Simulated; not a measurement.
Values are calculated unless marked as measured or tabulated.
Task: Spin polarisation of the 3p3 shell in the argon ion Ar3+. Start: [Ne] 3s2 3p(up 1.5, down 1.5); electrons of 3p are moved from spin down to spin up, other shells keep equal spins. Code: a radial shooting solver on a logarithmic mesh with Libxc functionals. Model: scalar-relativistic Kohn-Sham, PBEsol, spin-polarised, spherical densities, point nucleus. Estimate the energy gained and the exchange splitting at a moment of 3 Bohr magnetons.

Result: At moment 3 the spin-polarisation energy is -3.274 eV and the 3p exchange splitting 4.497 eV, that is 1.499 eV per Bohr magneton; E = -I m^2/4 would give I = 1.455 eV.

Two timed runs behind this took 0.15 s of wall time each, on one thread (processor not recorded).
